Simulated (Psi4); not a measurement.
ClO, charge +1, triplet, at a GFN2-xTB geometry (a state made from the parent by changing its charge; the spin is typed, not shown lowest). Base run: CCSD(T)/def2-SVP in Psi4.

Psi4 was given this input:
```
memory 2 GB

molecule mol {
1 3
  Cl   -0.000000   -0.000000   -0.463141
  O     0.000000    0.000000    0.984174
}

set basis def2-svp
set reference uhf

energy('ccsd(t)')
print_variables()
```

Variants of this job, named by their change:

```tsv
change	ΔE vs base (kcal/mol)	MP2 correlation (Eh)	basis functions	outcome
base	0.000	-0.29861	32	converged
method = mp2.5	?	-0.29872	32	converged
method = lccd	7.30	-0.29861	32	converged
freeze_core = on	6.25	-0.28775	32	converged
method = cisd	-	-	-	input refused
method = mp3	13.44	-0.29872	32	converged
puream = off	-12.22	-0.31011	34	converged
method = mp2	?	-0.29872	32	converged
method = omp2	7.83	-0.29872	32	converged
scf_type = pk; mp2_type = conv	0.000	-0.29861	32	converged
```

Question: Some entries are withheld; supply them.

Answer: 
- method = mp2.5, ΔE vs base (kcal/mol): 16.76
- method = mp2, ΔE vs base (kcal/mol): 20.08

Open shells are given as the SCF converged; they aren't shown to be the lowest states, and a large step between rows can be another state.

- method = cisd: ended with `psi4.driver.p4util.exceptions.MissingMethodError: Method=cisd is not available for any derivative level under conditions CI_TYPE=CONV, REFERENCE=UHF, FREEZE_CORE=FALSE, QC_MODULE=(auto). See https://psicode.org/psi4manual/master/introduction.html#ss-cisd. Or d`
